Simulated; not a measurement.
Excited configurations of the thorium ion Th84+: one electron is placed in a higher orbital outside [He] 2s2 2p1. The ground configuration is [He] 2s2 2p2. Method: Dirac Kohn-Sham, PBEsol, spin-unpolarised, spherical densities, point nucleus; open shells fill j = l - 1/2 first; computed with a radial shooting solver on a logarithmic mesh with Libxc functionals. Excitation = E - E(ground); binding = E(ion) - E, where the ion is the core of charge +85; n* = 85/sqrt(2 binding) in atomic units. These energies are relativistic, and a one-electron ion of charge +85 with no core already has n* below n in this formula (Dirac formula, point nucleus: 4p1/2 3.822, 5s1/2 4.814, 6s1/2 5.809, 6d3/2 5.926, 7s1/2 6.806, 7p1/2 6.806, 7d3/2 6.922). The quantum defect is therefore taken as that value minus n*, so that it holds no relativistic shift of the bare ion.

\begin{tabular}{lrrrrrr}
outer orbital & excitation (eV) & binding (eV) & n* & quantum defect & eigenvalue (eV) & <r> (bohr) \\ \hline
4p1/2 & 22677 & 6865.6 & 3.784 & 0.038 & -6824.4 & 0.2393 \\
5s1/2 & 25206 & 4336.6 & 4.761 & 0.053 & -4313.2 & 0.3984 \\
6s1/2 & 26575 & 2968.1 & 5.755 & 0.054 & -2952.6 & 0.5828 \\
6d3/2 & 26730 & 2812.7 & 5.912 & 0.014 & -2796.6 & 0.5799 \\
7s1/2 & 27386 & 2157.4 & 6.750 & 0.055 & -2146.3 & 0.8025 \\
7p1/2 & 27394 & 2148.6 & 6.764 & 0.042 & -2137.2 & 0.7940 \\
7d3/2 & 27482 & 2060.7 & 6.907 & 0.016 & -2049.5 & 0.8050 \\
\end{tabular}

The Delta-SCF ionisation energy is 29543 eV (NIST Atomic Spectra Database: 29410 eV, theoretical). Self-interaction in the functional shifts the binding energies and quantum defects, so they are the method's values and not measured ones. Spin polarisation and multiplet splitting are left out, so open shells lie too high by an amount that depends on their filling.

Beside tabulated values, note that spin-unpolarised runs miss the spin-polarisation part of the exchange energy of open shells.

Cost: 9 timed runs behind this took 0.05 to 0.07 s of wall time each (median 0.06 s), on one thread (processor not recorded).
